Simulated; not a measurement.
Ce LVIII, configuration 1s0.5 2s0.5 (fractional occupations, a model configuration).

Method: scalar-relativistic Kohn-Sham, HCTH/407, spin-polarised, spherical densities, finite nucleus; open shells are filled with parallel spins first (spin-orbit coupling, left out, can overturn this in heavy ions); Fermi nuclear charge, rms radius 4.8771 fm; computed with a radial shooting solver on a logarithmic mesh with Libxc functionals.

Energy parts (eV):
part                     energy
total                 -30112.94
kinetic                33076.05
electron-nucleus      -63161.73
Hartree                  253.21
exchange-correlation    -280.46

Orbitals (lengths in bohr, moments of r in powers of bohr; r(max) is where P^2 peaks):
orbital  occ.  eigenvalue (eV)      <r>   r(max)
1s up     0.5        -47854.32  0.02420  0.01559
2s up     0.5        -12007.40  0.09726  0.08431

The highest occupied level is 2s up at -12007.4 eV. Summed over all electrons, <r^2> = 0.005946 bohr^2, which gives a Langevin (diamagnetic) susceptibility term of -0.00471 x 10^-6 cm^3/mol. The density falls to 0.001 e/bohr^3 at r = 0.32 bohr.

Time and hardware: the run behind this took 0.04 s of wall time on one thread (processor not recorded).
